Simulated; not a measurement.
Reactions of `B[SiH2]B[SiH2]C`.

Computed with an electronic-structure code on PBE0-D4/def2-TZVP structures; ΔE is electronic, products minus reactants. CCSD(T)/CBS adds triple-zeta CCSD(T) − MP2 to the extrapolated MP2 energy (def2 sets, frozen cores). This one scheme is used for every species. DFT in def2-TZVPP. B3LYP here is the variant with VWN-RPA as its local correlation; programs differ in this. def2 core potentials past Kr. For Sb outer-core shells are correlated without core-valence functions, which leaves a few kJ/mol of doubt a bond. One conformer a species, not always the lowest.

```
                                                                                   reaction  ωB97M-V (kJ/mol)  PBE0-D4 (kJ/mol)  ωB97X-V (kJ/mol)  B3LYP-D4 (kJ/mol)  CCSD(T)/CBS(def2) (kJ/mol)
`B[SiH2]B[SiH2]C` + `[SiH3][SiH2]N[SiH2]Cl` → `BN([SiH2][SiH3])[SiH2]Cl` + `C[SiH2]B[SiH3]`              -140              -129              -135               -138                        -136
                              `B[SiH2]B[SiH2]C` + `[SiH3]S` → `C[SiH2]S[SiH3]` + `B[SiH2]B`               -79               -72               -76                -75                         -77
                          `B[SiH2]B[SiH2]C` + `C#C[SiH3]` → `B[SiH2][SiH3]` + `C#CB[SiH2]C`               -41               -49               -41                -47                         -37
                        `B[SiH2]B[SiH2]C` + `C#CN[SiH3]` → `B[SiH2]N[SiH3]` + `C#CB[SiH2]C`              -167              -148              -160               -162                        -169
                                      `B[SiH2]B[SiH2]C` + `C=N` → `B[SiH2]N=C` + `B[SiH2]C`               -34               -19               -33                -32                         -29
                         `B[SiH2]B[SiH2]C` + `[SH][SbH2]` → `C[SiH2][S][SbH2]` + `B[SiH2]B`               -76               -69               -73                -73                         -77
                                    `B[SiH2]B[SiH2]C` + ethanol → `BOCC` + `C[SiH2]B[SiH3]`              -171              -157              -167               -170                        -164
                                       `B[SiH2]B[SiH2]C` + CH₃SH → `BSC` + `C[SiH2]B[SiH3]`              -124              -120              -120               -122                        -120
                            `B[SiH2]B[SiH2]C` + acetic acid → `BOC(C)=O` + `C[SiH2]B[SiH3]`              -125              -110              -122               -124                        -121
                        `B[SiH2]B[SiH2]C` + `N[SiH](O)O` → `C[SiH2]N[SiH](O)O` + `B[SiH2]B`               -70               -56               -67                -67                         -68
```

Largest T1 diagnostic: 0.015, for `B[SiH2]B`.

Wall times of runs on species here (5 to 15 atoms): PBE0-D4/def2-TZVPP single point (25 runs), 0.35 to 13 s each on 2 to 4 threads, plus one NVIDIA H100 GPU for 2 of the runs; B3LYP-D4/def2-TZVPP single point (25 runs), 0.5 to 12 s each on 2 to 4 threads, plus one NVIDIA H100 GPU for 2 of the runs; B97M-V/def2-TZVPP single point (19 runs), 0.9 to 14 s each on 2 to 4 threads; wB97M-V/def2-TZVPP single point (25 runs), 1.1 to 21 s each on 2 to 4 threads, plus one NVIDIA H100 GPU for 2 of the runs; CCSD(T)/def2-TZVPP single point (25 runs), 1.4 s to 9.3 min each on 2 to 4 threads, plus one NVIDIA H100 GPU for 3 of the runs; PBE0-D4/def2-TZVP vibrational analysis (19 runs), 7.5 s to 6.3 min each on 2 to 4 threads. They ran on various AMD EPYC, Arm Neoverse and Intel Xeon processors (where recorded). Some hosts and some GPUs were shared with other jobs. The program was a development build.
